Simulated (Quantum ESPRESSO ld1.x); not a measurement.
The numbers below are computed, except where a source is named.
Am65+, 30 electrons, occupied as [Ar] 3d10 4s2. Level of theory: scalar-relativistic Kohn-Sham, LDA (Slater exchange, VWN5 correlation), spin-polarised, spherical densities, point nucleus (ld1.x of Quantum ESPRESSO 7.5).

Unscreened Slater integrals over Kohn-Sham orbitals (cm^-1). They are taken over the spin-up orbitals.

integral,value
"F0(4s,4s)",723200
"F0(4s,3d)",899930
"G2(4s,3d)",91172
"F0(4s,3p)",884030
"G1(4s,3p)",93973
"F0(4s,3s)",888760
"G0(4s,3s)",71814
"F0(3d,3d)",1541900
"F2(3d,3d)",792270
"F4(3d,3d)",511350
"F0(3d,3p)",1443400
"F2(3d,3p)",693650
"G1(3d,3p)",752350
"G3(3d,3p)",499910
"F0(3d,3s)",1466800
"G2(3d,3s)",620590
"F0(3p,3p)",1387800
"F2(3p,3p)",690970
"F0(3p,3s)",1404600
"G1(3p,3s)",917270
"F0(3s,3s)",1425100

Cost: the run behind this took 0.93 s of wall time on one thread (processor not recorded).
